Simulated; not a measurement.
`B[CH](Cl)[GaH][OH]` + `Cl[BH][GaH2]` → `B[CH](Cl)[GaH2]` + `O[B](Cl)[GaH2]` at 298.15 K and 1 bar (redistribution).

Gas-phase electronic energies from the program, PBE0-D4/def2-TZVP geometries. CBS: MP2 limit from def2 TZ/QZ plus the TZ coupled-cluster correction, frozen cores. For Ga outer-core shells are correlated without core-valence functions, which leaves a few kJ/mol of doubt a bond. Scalar relativity is left out up to krypton. One conformer a species, not always the lowest. Close contacts that the SMILES don't draw, and that count in the energies: Cl···B 2.10 Å in `B[CH](Cl)[GaH][OH]`; Ga···Cl 2.52 Å in `B[CH](Cl)[GaH2]`.

```json
{"species": "`B[CH](Cl)[GaH][OH]`", "CCSD(T)/CBS energy (Eh)": "-2524.75343", "H − E (kJ/mol)": "179.1", "S (J/(mol·K))": "370.3"}
{"species": "`Cl[BH][GaH2]`", "CCSD(T)/CBS energy (Eh)": "-2410.30850", "H − E (kJ/mol)": "85.2", "S (J/(mol·K))": "313.1"}
{"species": "`B[CH](Cl)[GaH2]`", "CCSD(T)/CBS energy (Eh)": "-2449.54546", "H − E (kJ/mol)": "156.8", "S (J/(mol·K))": "332.4"}
{"species": "`O[B](Cl)[GaH2]`", "CCSD(T)/CBS energy (Eh)": "-2485.55917", "H − E (kJ/mol)": "106.2", "S (J/(mol·K))": "337.6"}
```

H − E and S are ideal-gas, rigid-rotor, harmonic terms from PBE0-D4/def2-TZVP, for one conformer and one mirror image of each species. 1 Eh = 2625.50 kJ/mol, R = 8.31446 J/(mol·K).

By hand: ΔE, ΔH, ΔS and ΔG.

ΔE = (-2449.54546) + (-2485.55917) − (-2524.75343) − (-2410.30850) = -0.04270 Eh = -112.1 kJ/mol. Δ(H − E) = 156.8 + 106.2 − 179.1 − 85.2 = -1.3, so ΔH = -113.4 kJ/mol. ΔS = 332.4 + 337.6 − 370.3 − 313.1 = -13.4 J/(mol·K). ΔG = -113.4 − 298.15 × (-13.4)/1000 = -109.4 kJ/mol.

By hand: the equilibrium constant, and the temperature at which ΔG would vanish if ΔH and ΔS stayed fixed.

log₁₀ K = −ΔG/(RT ln 10) = 19.2. ΔG = 0 at ΔH/ΔS = 8463 K, far beyond where these terms or the molecules hold.

The number of gas molecules stays the same, so ΔS is small and ΔH decides. A doubt of 5 kJ/mol in ΔE shifts log₁₀ K by 0.9 here. Other conformers and mirror images would add mixing entropy, several J/(mol·K) or more a flexible species. Modes under 60 cm⁻¹, often nearly free rotors, make the harmonic entropy too high. These are equilibria of isolated gas molecules and say nothing of rates. Largest T1 diagnostic: 0.014 (customary marks: 0.02 for closed shells, 0.045 for open ones).

Wall-clock times of runs on species here (6 to 10 atoms): PBE0-D4/def2-TZVP relaxation (4 runs), 18 s to 2.3 min each; PBE0-D4/def2-TZVP vibrational analysis (4 runs), 44 s to 4.1 min each. They ran on 2 to 4 threads of Arm Neoverse V1 or Arm Neoverse V2 (where recorded). Some hosts were shared, and the program was a development build.
